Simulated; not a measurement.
## Nudged elastic band run: GaH₅NO, charge +1

Input:

```yaml
crystal:
  periodic: [false, false, false]
  atoms:
    - { symbol: "N", position_ang: [-0.602497, 0.983177, 0.007085] }
    - { symbol: Ga, position_ang: [0.770963, -0.449601, -0.407513] }
    - { symbol: O, position_ang: [0.103685, -1.613876, 0.701952] }
    - { symbol: H, position_ang: [-1.25969, 0.575217, 0.684224] }
    - { symbol: H, position_ang: [-1.153259, 1.299622, -0.798836] }
    - { symbol: H, position_ang: [-0.212072, 1.830033, 0.4353] }
    - { symbol: H, position_ang: [1.855793, -0.136411, -1.438587] }
    - { symbol: H, position_ang: [0.497067, -2.488162, 0.816375] }
total_charge: 1
basis:
  gaussian: { orbitals: def2-SVP }
hamiltonian:
  xc: pbe0
  dispersion: d4
neb:
  order_check: false
  images: 5
  f_tol: 0.05
  max_iterations: 60
  final_atoms:
    - { symbol: "N", position_ang: [-0.44291807, 1.42759044, -0.4157201] }
    - { symbol: Ga, position_ang: [0.58185576, 0.01246785, -0.64851168] }
    - { symbol: O, position_ang: [0.00339147, -1.25562923, 0.79268547] }
    - { symbol: H, position_ang: [-0.69865107, -1.11861704, 1.44755884] }
    - { symbol: H, position_ang: [-0.37509173, 2.24440356, -1.01588248] }
    - { symbol: H, position_ang: [-1.14564469, 1.54971731, 0.30524774] }
    - { symbol: H, position_ang: [1.68301563, -0.72734921, -1.39776258] }
    - { symbol: H, position_ang: [0.39403268, -2.13258469, 0.93238479] }
  initial_path:
    images:
      - { positions_ang: [[-0.602497, 0.983177, 0.007085], [0.770963, -0.449601, -0.407513], [0.103685, -1.613876, 0.701952], [-1.25969, 0.575217, 0.684224], [-1.153259, 1.299622, -0.798836], [-0.212072, 1.830033, 0.4353], [1.855793, -0.136411, -1.438587], [0.497067, -2.488162, 0.816375]] }
      - { positions_ang: [[-0.6628207, 1.02353744, -0.03119009], [0.73284798, -0.42918063, -0.42516557], [0.1012549, -1.55747023, 0.71528577], [-0.98478843, 0.32014385, 0.57361426], [-1.10611843, 1.45849745, -0.81487963], [-0.32286999, 1.76927699, 0.53362989], [1.80546444, -0.16096699, -1.47102988], [0.43702024, -2.42383887, 0.91973526]] }
      - { positions_ang: [[-0.7231444, 1.06389789, -0.06946517], [0.69473297, -0.40876027, -0.44281814], [0.0988248, -1.50106447, 0.72861954], [-0.70988687, 0.0650707, 0.46300451], [-1.05897786, 1.61737291, -0.83092326], [-0.43366798, 1.70852098, 0.63195977], [1.75513587, -0.18552298, -1.50347276], [0.37697347, -2.35951575, 1.02309551]] }
      - { positions_ang: [[-0.78346811, 1.10425833, -0.10774026], [0.65661795, -0.3883399, -0.46047071], [0.0963947, -1.4446587, 0.74195331], [-0.4349853, -0.19000246, 0.35239477], [-1.01183729, 1.77624836, -0.8469669], [-0.54446597, 1.64776497, 0.73028966], [1.70480731, -0.21007897, -1.53591565], [0.31692671, -2.29519262, 1.12645577]] }
      - { positions_ang: [[-0.66995143, 1.2120357, -0.21040021], [0.63169722, -0.25473732, -0.52315103], [0.06539362, -1.38164888, 0.75886403], [-0.52287389, -0.49954065, 0.71744946], [-0.79958877, 1.93230009, -0.90327209], [-0.74485888, 1.61508241, 0.58860902], [1.69754342, -0.38250238, -1.48986462], [0.3426287, -2.24098998, 1.06176544]] }
      - { positions_ang: [[-0.55643475, 1.31981307, -0.31306015], [0.60677649, -0.12113473, -0.58583135], [0.03439255, -1.31863905, 0.77577475], [-0.61076248, -0.80907885, 1.08250415], [-0.58734025, 2.08835183, -0.95957729], [-0.94525178, 1.58239986, 0.44692838], [1.69027953, -0.55492579, -1.4438136], [0.36833069, -2.18678733, 0.99707512]] }
      - { positions_ang: [[-0.44291807, 1.42759044, -0.4157201], [0.58185576, 0.01246785, -0.64851168], [0.00339147, -1.25562923, 0.79268547], [-0.69865107, -1.11861704, 1.44755884], [-0.37509173, 2.24440356, -1.01588248], [-1.14564469, 1.54971731, 0.30524774], [1.68301563, -0.72734921, -1.39776258], [0.39403268, -2.13258469, 0.93238479]] }
```

Launched with:

```bash
$ dft run input.yaml --threads 2 --pin off --max-ram 3072MiB --backend cpu --events-out ev --progress --plain --runs-dir out
```

Output, in part (warnings, iteration lines, the closing report on the highest movable image, with atoms numbered from 0; the dipole of an ion depends on the origin):

```
NEB end point (image 0): max|allowed force component| = 1.355e-2 eV/Å (the criterion of neb.relax_end_points is 1.000e-2)
NEB end point (image 6): max|allowed force component| = 2.759e-3 eV/Å (the criterion of neb.relax_end_points is 1.000e-2)
NEB iter   1: max|band force component| = 7.886e0 eV/Å  barrier→ = 5.3177 eV  barrier← = 4.6798 eV  Δτ_max = 0.2000 Å  (179 SCF iters)
NEB iter   2: max|band force component| = 4.075e0 eV/Å  barrier→ = 3.2971 eV  barrier← = 2.6592 eV  Δτ_max = 0.2000 Å  (146 SCF iters)
NEB iter   3: max|band force component| = 2.731e0 eV/Å  barrier→ = 1.9333 eV  barrier← = 1.2954 eV  Δτ_max = 0.1935 Å  (141 SCF iters)
NEB iter   4: max|band force component| = 2.538e0 eV/Å  barrier→ = 1.5986 eV  barrier← = 0.9607 eV  Δτ_max = 0.1981 Å  (143 SCF iters)
NEB iter   5: max|band force component| = 1.329e0 eV/Å  barrier→ = 1.2677 eV  barrier← = 0.6299 eV  Δτ_max = 0.1515 Å  (139 SCF iters)
NEB iter   6: max|band force component| = 2.106e0 eV/Å  barrier→ = 1.1398 eV  barrier← = 0.5019 eV  Δτ_max = 0.0738 Å  (140 SCF iters)
NEB iter   7: max|band force component| = 5.658e-1 eV/Å  barrier→ = 1.0378 eV  barrier← = 0.3999 eV  Δτ_max = 0.0800 Å  (129 SCF iters)
NEB iter   8: max|band force component| = 1.665e0 eV/Å  barrier→ = 1.0427 eV  barrier← = 0.4048 eV  CI = image 2  Δτ_max = 0.1527 Å  (127 SCF iters)
NEB iter   9: max|band force component| = 9.607e-1 eV/Å  barrier→ = 1.1928 eV  barrier← = 0.5549 eV  CI = image 2  Δτ_max = 0.1144 Å  (134 SCF iters)
NEB iter  10: max|band force component| = 7.857e-1 eV/Å  barrier→ = 1.2423 eV  barrier← = 0.6045 eV  CI = image 2  Δτ_max = 0.0452 Å  (134 SCF iters)
NEB iter  11: max|band force component| = 3.326e-1 eV/Å  barrier→ = 1.2001 eV  barrier← = 0.5623 eV  CI = image 2  Δτ_max = 0.0445 Å  (124 SCF iters)
NEB iter  12: max|band force component| = 1.469e-1 eV/Å  barrier→ = 1.2004 eV  barrier← = 0.5625 eV  CI = image 2  Δτ_max = 0.0402 Å  (126 SCF iters)
NEB iter  13: max|band force component| = 7.139e-2 eV/Å  barrier→ = 1.1993 eV  barrier← = 0.5614 eV  CI = image 2  Δτ_max = 0.0416 Å  (121 SCF iters)
NEB iter  14: max|band force component| = 3.167e-2 eV/Å  barrier→ = 1.1989 eV  barrier← = 0.5610 eV  CI = image 2  Δτ_max = 0.0000 Å  (255 SCF iters)
Total energy: -55969.80448367 eV, -2056.8523770789 hartree
Atom 0 at    -0.562282     0.975449     0.025349 Å, force     0.009503     0.011156     0.005130 eV/Å
Atom 1 at     0.852788    -0.077478    -0.657382 Å, force    -0.017635     0.016028     0.003477 eV/Å
Atom 2 at    -0.007669    -1.214521     0.564960 Å, force     0.013131    -0.010967    -0.024416 eV/Å
Atom 3 at    -0.677748    -0.303804     0.691871 Å, force     0.001590    -0.008738     0.002029 eV/Å
Atom 4 at    -1.299373     1.262299    -0.623599 Å, force    -0.008931    -0.004372    -0.002610 eV/Å
Atom 5 at    -0.323667     1.798967     0.584126 Å, force     0.006210    -0.009092    -0.003040 eV/Å
Atom 6 at     2.064745    -0.342937    -1.542555 Å, force     0.012739     0.001340    -0.003958 eV/Å
Atom 7 at    -0.046804    -2.097977     0.957232 Å, force    -0.016606     0.004644     0.023388 eV/Å
Dipole moment:    -0.136323     0.025973     0.084671 e Å
```

The run converged. A vibrational analysis at the climbing image gives one clearly imaginary mode, 1052i cm⁻¹: a first-order saddle point. The orbitals stay closed-shell, which can raise the energy where a bond breaks towards radicals; this wasn't checked here.

Final band (atoms are numbered from 1 in the order of the input):

| image | path coordinate (Å) | energy (eV) | N1–H4 (Å) | O3–H4 (Å) |
| --- | --- | --- | --- | --- |
| 0 | 0.00 | 0.00 | 1.03 | 2.58 |
| 1 | 0.76 | 0.20 | 1.04 | 1.88 |
| 2 | 1.52 | 1.20 | 1.45 | 1.14 |
| 3 | 2.19 | 0.94 | 2.15 | 0.98 |
| 4 | 2.86 | 0.82 | 2.58 | 0.97 |
| 5 | 3.53 | 0.69 | 2.93 | 0.97 |
| 6 | 4.20 | 0.64 | 3.17 | 0.97 |

The run took 100 s on 2 threads of Arm Neoverse V2, with other jobs on the host, peak memory 0.17 GiB.
